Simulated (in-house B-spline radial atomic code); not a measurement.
B3LYP (VWN-RPA) excitations of At⁷⁺

Method: B3LYP (VWN-RPA). Computed with a B-spline radial code for spherical atoms: linear response of the closed shell [Xe] 4f14 5d10 with the functional's adiabatic kernel; scalar-relativistic (spin-free one-electron X2C), finite nucleus, no spin-orbit coupling, no double excitations, S, P, D and F terms only; shells from n = 3 respond. Only terms of natural parity with L up to 3 were computed.

Spin-orbit coupling is strong here, so these LS terms don't match observed levels.

Command:
```bash
python run_td.py task.json out
```
Settings (radii: box in bohr, nucleus in fm):
```
Z                        85
electrons                78
configuration            [Xe] 4f14 5d10
hamiltonian              x2c
method                   b3lyp
box_radius               12.81
rms_radius               5.53912
intervals                69
```

Run time, properties included: 12 s on 1 thread of Arm Neoverse N1 (shared host).

The lowest states, in the order of their Tamm-Dancoff energies; the method's threshold (minus the highest occupied level) is 125.30 eV. Labels give the largest channel, * marks a mixed state, and oscillator strengths are full-response dipole values. Semilocal kernels can invert the small singlet-triplet splittings of Rydberg terms. Energies in eV:

| state | full response | Tamm-Dancoff | oscillator strength |
| --- | --- | --- | --- |
| 5d → 6s 3D | 28.607 | 28.630 | - |
| 5d → 6s 1D | 29.849 | 29.882 | - |
| 5d → 6p 3P | 46.65 | 46.68 | - |
| 5d → 6p 3F | 46.97 | 46.99 | - |
| 5d → 6p 1F | ? | ? | - |
| 5d → 6p 1P | 48.79 | 48.88 | 1.16 |
| 5d → 5f 3P | ? | ? | - |
| 5d → 5f 3F | 65.15 | 65.18 | - |
| 5d → 5f 1F | 66.99 | 67.03 | - |
| 5d → 6d 3S | 68.38 | 68.41 | - |

Problem. Where does 5d → 5f 3P lie?

Solution. At 64.00 eV in full response, 64.04 eV in Tamm-Dancoff.

Problem. Where does 5d → 6p 1F lie?

Solution. At 47.67 eV in full response, 47.68 eV in Tamm-Dancoff.

Problem. How large is the singlet-triplet splitting of 5d → 6s (D terms) in Tamm-Dancoff?

Solution. 1.25 eV, from the unrounded values.

Problem. What polarisabilities and dispersion coefficient does the method give?

Solution. Dipole 1.842 bohr³, quadrupole 3.229 bohr⁵, C6 7.519 hartree·bohr⁶ for two such species.
